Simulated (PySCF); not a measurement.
An unknown is described by computed data only.

Formula: C7H20InN.

| Property | Result |
| --- | --- |
| Polarisability | 139.5 au [B3LYP/def2-SVPD] |
| Rotational structure | rotational constants A, B, C: 1.014, 0.747, 0.707 GHz [PBE0-D3(BJ)/def2-SVP] |
| Triplet | lowest triplet excitation (Tamm–Dancoff): 4.47 eV [TDA B3LYP/def2-SVPD] |
| 13C NMR | chemical shifts (computed TMS as zero) by class: 28.5 (1 C), 14.5 (3 C), 1.2 (3 C) ppm [GIAO PBE0/pcSseg-1 (def2-TZVP on In)] |
| UV, strongest line | among the 10 lowest singlet transitions: S4 at 5.11 eV (243 nm, f = 0.038) [TDDFT B3LYP/def2-SVPD] |
| Dipole | 3.82 D [B3LYP/def2-SVPD] |
| NMR, other nuclei | isotropic shieldings of nuclei other than C and H, by class: 238 (1 N) ppm [GIAO PBE0/pcSseg-1 (def2-TZVP on In)] |

Electronic properties: PySCF, gas phase, density fitting. Levels stand in brackets. Isolated species at its PBE0-D3(BJ)/def2-SVP geometry (one conformer only). Atoms past krypton carry effective core potentials; spin–orbit coupling is left out. Each NMR value is the plain mean over a class of atoms that symmetry, rotation or inversion makes alike.

Question: Propose a structure and show how it fits.

Answer: 7 carbons fall into 3 classes; from least to most shielded: carbon bonded to N and 3 H (28.5 ppm), carbon bonded to C and 3 H (14.5 ppm, 3 C), carbon bonded to C, In and 2 H (1.2 ppm, 3 C, up to 2.2 ppm apart in this geometry). The other shieldings belong to: 238 ppm, nitrogen bonded to C, In and 2 H. The optimised geometry has point group C1 and is an asymmetric top. Structure: In(NH2Me)Et3 (`C[CH2][In]([CH2]C)([CH2]C)<-[NH2]C`). The assignments are read from this structure; whether some other isomer fits the data as well wasn't checked. NMR values of atoms bound to In lack the spin–orbit term that these neighbours bring.

Wall-clock times with 29 atoms in the input: PBE0/pcSseg-1 In:def2-TZVP NMR shielding, 49 s; TDDFT B3LYP/def2-SVPD, 80 s; PBE0-D3(BJ)/def2-SVP geometry optimisation, 4.9 min. They ran on 2 threads of Intel Xeon 6975P-C. This isn't a like-for-like benchmark. The hosts were shared with other jobs.
